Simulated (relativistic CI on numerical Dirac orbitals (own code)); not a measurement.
**Sensitivity of the levels of Lr11+ to α and to the nuclear radius**

Calculated at this level of theory: Dirac-Coulomb-Breit CI, KLI orbitals optimised for each configuration, derivatives by finite differences, unscaled Slater integrals, QED left out (own radial code, finite nucleus).

Configurations in the expansion (outside the closed core [Rn]): 5f6, 5f5.7s, 5f4.7s2. Levels of other configurations are missing.

With x = (α/α₀)² − 1 an excitation energy changes as ω = ω₀ + qx; K = 2q/ω₀ is the relative enhancement. Terms are leading LS components, so labels can repeat. The field-shift factor is F = δν/δ⟨r²⟩ for the transition from the lowest level.

Lowest level 5f6 5D_0.

```tsv
Level	ω₀ (cm⁻¹)	q (cm⁻¹)	K	F (GHz/fm²)
5f6 7F_1	13907.6	22590	3.25	8.69
5f6 7F_2	24318.9	35030	2.88	13.8
5f6 7F_3	31627.3	40490	2.56	16.5
5f6 7F_4	37042.7	43010	2.32	18
5f6 5G_6	38177.3	25930	1.36	13.1
5f6 7F_0	38894.7	39560	2.03	17.3
5f6 7F_5	40440.2	41880	2.07	18.1
5f6 7F_6	50722.2	40150	1.58	19.1
5f6 7F_1	52089.0	46600	1.79	21.2
5f6 3F_2	55276.6	27530	0.996	16
5f6 3G_3	58214.8	30600	1.05	17.3
5f6 3I_5	61792.8	38190	1.24	20
5f6 5L_7	61954.5	40010	1.29	20.7
5f6 3H_4	61998.8	34160	1.1	18.9
5f6 5D_2	62733.9	48050	1.53	23.2
5f6 5L_6	68553.1	52280	1.53	25.2
5f6 5D_3	69227.6	44190	1.28	22.9
5f6 5L_8	69520.6	44080	1.27	22.9
5f6 3M_10	70207.8	40180	1.14	21.9
5f6 5H_4	70576.4	41620	1.18	22.3
5f6 5G_5	70668.7	34230	0.969	20.1
5f6 5G_2	72705.3	40740	1.12	22.4
5f6 5L_9	74128.4	46980	1.27	24.4
```

At this charge energies of transitions that change n are usually good to better than 1 %, and those within a shell (Δn = 0) to a few per cent. Terms inside the open d or f shell come out 10 to 20 % too wide with unscaled integrals. Levels and lines within the n = 5 or 6 shells can be off by up to 10 % or somewhat more, and those that change n by about 2 %, since core polarisation is missing.
